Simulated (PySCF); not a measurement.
## Reading a saddle point

A first-order saddle point of CH$_{5}$BF$_{2}$S, singlet, PBE0-D4/def2-TZVP, with one imaginary mode of 1128i cm⁻¹:

```
10
angstrom
B -0.8001 0.1943 -0.0279
C 0.7742 0.0352 -0.7956
F -1.7210 -0.3814 -0.8239
F -0.9659 1.4802 0.3355
H 0.3301 -0.5908 0.3974
S -0.6423 -0.9952 1.6736
H 1.6171 0.5394 -0.3232
H 1.0717 -0.9285 -1.2116
H 0.4298 0.6568 -1.6276
H -0.0939 -0.0101 2.4034
```

PySCF 2.14 with density fitting (its default auxiliary sets; JK sets also for MP2 and CCSD(T)); basis: def2-TZVPP and def2-QZVPP; cores frozen in the correlated methods. Extrapolation: Hartree–Fock as exp(−7.88 √X), correlation as X^−2.97.

**Question.** Which contacts change along the imaginary mode, and what lies on either side? (Judge from chemistry; the calculation decides.)

**Answer.** By the calculation: The step is CH₃BF₂ ([CH3][B]([F])[F]) + H₂S → BHSF₂ ([F][B]([F])[SH]) + CH₄, with the molecules in contact on both sides. Shortening one way: B1–S6, C2–H5; lengthening the same way: B1–C2, H5–S6.
```json
{"pair": "B1–S6", "one side (Å)": "3.16", "saddle (Å)": "2.08", "other side (Å)": "1.80"}
{"pair": "C2–H5", "one side (Å)": "4.11", "saddle (Å)": "1.42", "other side (Å)": "1.09"}
{"pair": "B1–C2", "one side (Å)": "1.55", "saddle (Å)": "1.76", "other side (Å)": "3.52"}
{"pair": "H5–S6", "one side (Å)": "1.34", "saddle (Å)": "1.65", "other side (Å)": "3.36"}
```

**Question.** Which side is lower, and how far does the saddle lie above each? (An estimate is asked for; the value comes from the calculation.)

**Answer.** Computed: The side with B1–S6, C2–H5 short is lower by 10.21 kcal/mol; the saddle lies 51.49 kcal/mol above it and 41.28 kcal/mol above the other (CCSD(T) at an estimated basis limit (MP2 extrapolated from triple and quadruple zeta, plus CCSD(T) − MP2 in triple zeta); electronic energies).

The T1 diagnostic stays at or below 0.012. The end structure is not quite a true minimum (one mode of 36i cm⁻¹).

Labels in which every atom is bracketed show which atoms are joined, not bond orders.

For scale, one of the runs: CCSD(T)/def2-TZVPP, 236 basis functions, launched by `OMP_NUM_THREADS=4 python run.py`. Time: 19 min of wall clock on 4 CPU threads of an Arm Neoverse V2; the host was shared. Peak host memory: 5.2 GiB.
